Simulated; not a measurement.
Consider the ligand exchange at the In–Se bond: `[CH3][In]([F])[SeH]` + HCl → `[CH3][In]([F])[Cl]` + H₂Se.

Isolated molecules relaxed with PBE0-D4/def2-TZVP; ΔE leaves out vibrations. CBS: MP2 limit from def2 TZ/QZ plus the TZ coupled-cluster correction, frozen cores. This one scheme is used for every species. Functionals use def2-TZVPP. B3LYP here is the variant with VWN-RPA as its local correlation; programs differ in this. Elements past krypton have def2 core potentials. For In, Se outer-core shells are correlated without core-valence functions, which leaves a few kJ/mol of doubt a bond. Scalar relativity is left out up to krypton. Each species was taken in one conformer, which may not be the lowest.

Q: Is it downhill or uphill in electronic energy at CCSD(T)/CBS, and by how much? (Estimate.)

A: the program gave: Nearly level: ΔE = -2.1 kJ/mol.

Q: What do these levels give: LDA (SPW92), revPBE-D4, B3LYP-D4, r2SCANh-D4, r2SCAN0-D4, ωB97M-V, PBE0, LC-ωPBE, HF/def2-SVP, CCSD/def2-SVP, HF/CBS(def2), CCSD/CBS(def2)? (Estimate.)

A: The calculation gave: LDA (SPW92) 2.4, revPBE-D4 -3.3, B3LYP-D4 -5.7, r2SCANh-D4 -4.9, r2SCAN0-D4 -4.7, ωB97M-V -7.2, PBE0 -3.7, LC-ωPBE -8.4, HF/def2-SVP -21.8, CCSD/def2-SVP -10.9, HF/CBS(def2) -18.8, CCSD/CBS(def2) -3.6 kJ/mol.

Largest T1 diagnostic among the species: 0.014.

In def2-TZVPP, CCSD(T) changes the Hartree–Fock value by +14.5 kJ/mol (the triples alone add +1.5 kJ/mol) and MP2 changes it by +17.5 kJ/mol. At CCSD(T), def2-SVP lies −7.5 kJ/mol from the extrapolated value and def2-TZVPP −1.2 kJ/mol.

Wall times of runs on species here (2 to 8 atoms): revPBE-D4/def2-TZVPP single point (4 runs), 0.2 to 2 s each; B3LYP-D4/def2-TZVPP single point (4 runs), 0.25 to 4.9 s each; B97M-V/def2-TZVPP single point (4 runs), 0.7 to 9 s each; PBE0-D4/def2-TZVP vibrational analysis (4 runs), 1.5 s to 1.9 min each. They ran on 2 to 4 threads of AMD EPYC 7R13 (where recorded). Some hosts were shared, so the times are rough. The program was a development build.
